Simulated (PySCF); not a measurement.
Electronic absorption of Cu(CNMe)(SH)

Compound: Cu(CNMe)(SH), C2H4CuNS (singlet state).
Cartesian coordinates in Å at the PBE0-D3(BJ)/def2-SVP level; atoms count from 1:
```
atom  x, y, z in Å
Cu1    0.1603    0.0518   -2.1360
C2     0.1531    0.0445   -0.2983
N3     0.1401    0.0446    0.8679
C4     0.1265    0.0459    2.2736
H5     1.0419    0.5203    2.6552
H6     0.0736   -0.9862    2.6496
H7    -0.7465    0.6053    2.6401
S8     0.2060    0.0820   -4.2878
H9    -1.0224   -0.4776   -4.3900
```

Method used: TDDFT wB97X-D/def2-SVPD, vertical, gas phase, core orbitals frozen in the response in PySCF.

Task: List the vertical singlet excitations with oscillator strengths and describe the spectrum.

Result: 

```json
{"state": "S1", "E (eV)": "3.95", "λ (nm)": "313.9", "ν̃ (cm⁻¹)": "31860", "f": "0.0002", "|μ| (D)": "0.11", "main configurations (H = HOMO, L = LUMO)": "H→L (91%)"}
{"state": "S2", "E (eV)": "4.39", "λ (nm)": "282.3", "ν̃ (cm⁻¹)": "35420", "f": "0.113", "|μ| (D)": "2.61", "main configurations (H = HOMO, L = LUMO)": "H→L+1 (87%)"}
{"state": "S3", "E (eV)": "4.61", "λ (nm)": "268.8", "ν̃ (cm⁻¹)": "37200", "f": "0.038", "|μ| (D)": "1.48", "main configurations (H = HOMO, L = LUMO)": "H-1→L (71%), H-2→L (20%)"}
{"state": "S4", "E (eV)": "4.69", "λ (nm)": "264.6", "ν̃ (cm⁻¹)": "37800", "f": "0.024", "|μ| (D)": "1.17", "main configurations (H = HOMO, L = LUMO)": "H-1→L+1 (72%), H-2→L+1 (18%)"}
{"state": "S5", "E (eV)": "5.14", "λ (nm)": "241.0", "ν̃ (cm⁻¹)": "41490", "f": "0.096", "|μ| (D)": "2.21", "main configurations (H = HOMO, L = LUMO)": "H→L+3 (73%), H→L+2 (17%)"}
{"state": "S6", "E (eV)": "5.26", "λ (nm)": "235.9", "ν̃ (cm⁻¹)": "42400", "f": "0.0026", "|μ| (D)": "0.36", "main configurations (H = HOMO, L = LUMO)": "H-4→L (72%), H-3→L+1 (20%)"}
{"state": "S7", "E (eV)": "5.26", "λ (nm)": "235.8", "ν̃ (cm⁻¹)": "42410", "f": "0.0012", "|μ| (D)": "0.25", "main configurations (H = HOMO, L = LUMO)": "H-3→L (53%), H-4→L+1 (26%), H-5→L (18%)"}
{"state": "S8", "E (eV)": "5.35", "λ (nm)": "231.9", "ν̃ (cm⁻¹)": "43130", "f": "0.0001", "|μ| (D)": "0.06", "main configurations (H = HOMO, L = LUMO)": "H-2→L+1 (43%), H-5→L+1 (33%), H-3→L+1 (13%)"}
{"state": "S9", "E (eV)": "5.46", "λ (nm)": "227.1", "ν̃ (cm⁻¹)": "44040", "f": "0.0062", "|μ| (D)": "0.55", "main configurations (H = HOMO, L = LUMO)": "H-3→L+1 (53%), H-4→L (24%), H-5→L+1 (20%)"}
{"state": "S10", "E (eV)": "5.46", "λ (nm)": "226.9", "ν̃ (cm⁻¹)": "44070", "f": "0.0060", "|μ| (D)": "0.54", "main configurations (H = HOMO, L = LUMO)": "H-4→L+1 (71%), H-3→L (18%)"}
{"state": "S11", "E (eV)": "5.57", "λ (nm)": "222.5", "ν̃ (cm⁻¹)": "44950", "f": "0.110", "|μ| (D)": "2.28", "main configurations (H = HOMO, L = LUMO)": "H-2→L (39%), H-5→L (20%), H-6→L+1 (14%)"}
{"state": "S12", "E (eV)": "5.72", "λ (nm)": "216.9", "ν̃ (cm⁻¹)": "46110", "f": "0.0000", "|μ| (D)": "0.03", "main configurations (H = HOMO, L = LUMO)": "H-6→L (84%)"}
{"state": "S13", "E (eV)": "5.86", "λ (nm)": "211.6", "ν̃ (cm⁻¹)": "47250", "f": "0.0005", "|μ| (D)": "0.15", "main configurations (H = HOMO, L = LUMO)": "H-5→L (30%), H-2→L (27%), H-1→L (20%)"}
{"state": "S14", "E (eV)": "5.97", "λ (nm)": "207.8", "ν̃ (cm⁻¹)": "48110", "f": "0.0006", "|μ| (D)": "0.16", "main configurations (H = HOMO, L = LUMO)": "H-5→L+1 (33%), H-2→L+1 (30%), H-1→L+1 (21%)"}
```

Triplets, Tamm–Dancoff:

```
state  E (eV)  λ (nm)  main configurations (H = HOMO, L = LUMO)
   T1    3.91   317.1                                 H→L (89%)
   T2    3.92   316.2                 H→L+1 (87%), H-6→L+1 (9%)
   T3    4.36   284.7                  H-1→L (66%), H-2→L (23%)
   T4    4.45   278.9              H-1→L+1 (65%), H-2→L+1 (23%)
```

The lowest singlet lies at 3.95 eV (314 nm, ultraviolet) and is dark (f under 0.0005); its leading configuration is HOMO→LUMO (91%). The strongest level in the table is S2 at 4.39 eV (282 nm, f = 0.113). S6/S7 and S9/S10 lie within about 0.01 eV of each other in each set. For S1 the Löwdin share of copper is 11% in HOMO and 27% in LUMO; for S2 the Löwdin share of copper is 11% in HOMO and 24% in LUMO+1. The oscillator strengths of these states sum to 0.398; summed over the whole spectrum of an exact calculation they would give the number of electrons, 68 (Thomas–Reiche–Kuhn). Weighted by f, the mean energy of these states is 4.98 eV. Of the 14 states listed, 5 reach f = 0.01 and 3 stay under 0.0005. Orbitals of the list HOMO-3 to LUMO+2 that lie within 0.01 eV of each other are written together with a slash and their weights summed (≥ marks a lower bound); for degenerate orbitals outside that list single weights are arbitrary. Singlets were solved by full linear response, triplets in the Tamm–Dancoff approximation. The highest level found (6.11 eV, f 0.014 so far) is left out, since the window may have cut off a degenerate partner.

Time and hardware: the TDDFT wB97X-D/def2-SVPD run behind this (9 atoms in its input) took 27 s of wall time on one thread of Arm Neoverse V1, with a peak memory of 0.73 GiB. The host was shared with other jobs, which can slow a run.
